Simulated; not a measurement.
Nudged elastic band run: HIr$_{12}$C

input.yaml

```yaml
crystal:
  lattice:
    - [5.43058, 0.0, 0.0]
    - [2.71529, 4.70302, 0.0]
    - [0.0, 0.0, 15.43405]
  atoms:
    - { symbol: Ir, position: [0.1666667, 0.1666667, 0.0647918] }
    - { symbol: Ir, position: [0.6666667, 0.1666667, 0.0647918] }
    - { symbol: Ir, position: [0.1666667, 0.6666667, 0.0647918] }
    - { symbol: Ir, position: [0.6666667, 0.6666667, 0.0647918] }
    - { symbol: Ir, position: [-0.16668211, 0.3333183, 0.20329601] }
    - { symbol: Ir, position: [0.33362246, 0.33272676, 0.20662777] }
    - { symbol: Ir, position: [-0.16726805, 0.83361763, 0.20662409] }
    - { symbol: Ir, position: [0.33362408, 0.83361997, 0.20662006] }
    - { symbol: Ir, position: [-0.00081162, 0.00159881, 0.35264507] }
    - { symbol: Ir, position: [0.50000584, -1.918e-05, 0.34693106] }
    - { symbol: Ir, position: [-0.00081636, 0.49918142, 0.35264457] }
    - { symbol: Ir, position: [0.50160947, 0.49918039, 0.35265397] }
    - { symbol: C, position: [0.16672614, 0.66667819, 0.43581433] }
    - { symbol: H, position: [0.16669275, 0.66669829, 0.50664871] }
basis:
  ecutwfc: 420.0
kpoints:
  mp_grid: { grid: [4, 4, 1] }
hamiltonian:
  xc: pbe
  dispersion: d3bj
scf:
  occupations: { method: gaussian, width: 0.1 }
  lower_state_search: "off"
neb:
  images: 7
  f_tol: 0.03
  initial_path: idpp
  max_iterations: 56
  optimiser: lbfgs
  constraints: [{ sites: [0, 1, 2, 3] }]
  final_atoms:
    - { symbol: Ir, position: [0.16666668, 0.16666668, 0.06479181] }
    - { symbol: Ir, position: [0.66666666, 0.16666669, 0.06479181] }
    - { symbol: Ir, position: [0.16666667, 0.6666667, 0.06479181] }
    - { symbol: Ir, position: [0.66666664, 0.66666671, 0.06479181] }
    - { symbol: Ir, position: [-0.16709725, 0.33290275, 0.20729163] }
    - { symbol: Ir, position: [0.33482081, 0.33268989, 0.20736987] }
    - { symbol: Ir, position: [-0.16731013, 0.83482084, 0.20736987] }
    - { symbol: Ir, position: [0.33342296, 0.833423, 0.20291391] }
    - { symbol: Ir, position: [-0.0037368, 0.00246214, 0.35410955] }
    - { symbol: Ir, position: [0.50259184, 0.00259186, 0.35455788] }
    - { symbol: Ir, position: [0.00017564, 0.50017566, 0.34486688] }
    - { symbol: Ir, position: [0.50246212, 0.49626322, 0.35410955] }
    - { symbol: C, position: [0.33319845, 0.8331985, 0.42750325] }
    - { symbol: H, position: [0.66272857, 0.1627286, 0.42490392] }
  order_check: true
```

Launched with:

```bash
$ dft run input.yaml --threads 4 --pin off --max-ram 10240MiB --backend cpu --events-out ev --progress --plain --runs-dir out
```

Output, in part (warnings, iteration lines):

```
NEB end point (image 0): max|allowed force component| = 1.616e-2 eV/Å (the criterion of neb.relax_end_points is 1.000e-2)
NEB iter   1: max|band force component| = 3.849e0 eV/Å  barrier→ = 3.4235 eV  barrier← = 2.6712 eV  Δτ_max = 0.0598 Å  (89 SCF iters)
NEB iter   2: max|band force component| = 3.300e0 eV/Å  barrier→ = 3.2631 eV  barrier← = 2.5108 eV  Δτ_max = 0.2000 Å  (58 SCF iters)
NEB iter   3: max|band force component| = 5.697e0 eV/Å  barrier→ = 2.7168 eV  barrier← = 1.9645 eV  Δτ_max = 0.0843 Å  (65 SCF iters)
NEB iter   4: max|band force component| = 2.249e0 eV/Å  barrier→ = 2.5938 eV  barrier← = 1.8414 eV  Δτ_max = 0.0637 Å  (52 SCF iters)
NEB iter   5: max|band force component| = 2.534e0 eV/Å  barrier→ = 2.4005 eV  barrier← = 1.6482 eV  Δτ_max = 0.0413 Å  (55 SCF iters)
NEB iter   6: max|band force component| = 1.599e0 eV/Å  barrier→ = 2.3089 eV  barrier← = 1.5566 eV  Δτ_max = 0.1322 Å  (49 SCF iters)
NEB iter   7: max|band force component| = 4.308e0 eV/Å  barrier→ = 1.9919 eV  barrier← = 1.2395 eV  Δτ_max = 0.0630 Å  (59 SCF iters)
NEB iter   8: max|band force component| = 1.068e0 eV/Å  barrier→ = 1.9617 eV  barrier← = 1.2094 eV  Δτ_max = 0.0149 Å  (47 SCF iters)
[... lines left out ...]
NEB iter  56: max|band force component| = 5.315e-1 eV/Å  barrier→ = 0.8909 eV  barrier← = 0.1386 eV  CI = image 5  Δτ_max = 0.0077 Å  (37 SCF iters)
Error: NEB band did not converge after 56 iterations: max|band force component| = 5.31e-1 eV/Å (threshold 3.0e-2); raise `neb.max_iterations` in a new run, which can start from the last band evaluated (`neb.initial_path`, with `crystal.atoms` and `neb.final_atoms` set to its first and last images), …
```

The run ended unconverged. The band didn't meet its force threshold, so its energies are provisional: the largest band force was still 0.53 eV/Å, and over the last iterations the top stayed at 0.89 eV. Inner images lie below an end point, which means an intermediate or an end that isn't the lowest structure nearby. Limits of this set-up: coarse k mesh, thin slab, slab without dipole correction, a typed lattice constant that wasn't relaxed here.

Final band (atoms are numbered from 1 in the order of the input):

```tsv
image	path coordinate (Å)	energy (eV)	Ir11–C13 (Å)	C13–H14 (Å)	Ir9–H14 (Å)
0	0.00	0.00	2.03	1.09	2.85
1	0.62	0.22	2.25	1.10	2.84
2	1.25	0.37	2.87	1.09	2.84
3	1.91	-0.09	3.28	1.10	2.80
4	2.57	0.26	3.33	1.12	2.87
5	3.22	0.89	3.30	1.51	2.98
6	3.90	0.66	3.24	2.19	2.97
7	4.57	0.73	3.33	2.62	2.48
8	5.25	0.75	3.38	3.10	1.91
```

Time of the run: 46 min on 4 threads of Intel(R) Xeon(R) Platinum 8488C (Sapphire Rapids), with other jobs on the host, peak memory 2.9 GiB.
